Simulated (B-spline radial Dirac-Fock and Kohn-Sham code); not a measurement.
What relativity does to the binding energies of Pu³²⁺

System: Pu³²⁺ in the configuration [Kr] 4d10 4f14 5s2.

Both columns are ΔSCF binding energies of the configuration average from a radial finite-basis atomic code: non-relativistic Hartree-Fock with a point nucleus, and Dirac-Fock with a finite nucleus and the Coulomb interaction alone, averaged over the two j levels with weights 2j+1.

```csv
shell,Hartree-Fock (eV),Dirac-Fock (eV),shift (eV),shift (%)
1s,106632.7,123579.9,+16947.17,+15.89
2s,19500.6,24211.6,+4710.99,+24.16
2p,18887.4,20526.0,+1638.61,+8.68
3s,5692.6,6923.6,+1230.92,+21.62
3p,5392.2,5875.1,+482.92,+8.96
3d,4839.6,4825.3,-14.38,-0.30
4s,2139.9,2493.3,+353.41,+16.52
4p,1997.3,2136.7,+139.37,+6.98
4d,1736.6,1738.7,+2.02,+0.12
4f,1376.4,1347.5,-28.92,-2.10
5s,1050.9,1167.7,+116.82,+11.12
```

Relativity binds 1s, 2s, 2p, 3s, 3p, 4s, 4p, 4d, 5s more strongly, among those listed most of all 2s in relative terms, and 3d, 4f more weakly, because the contracted s and p shells screen the nucleus better.

Values without a named source are computed, but for edge energies of neutral atoms, which are taken from tables.
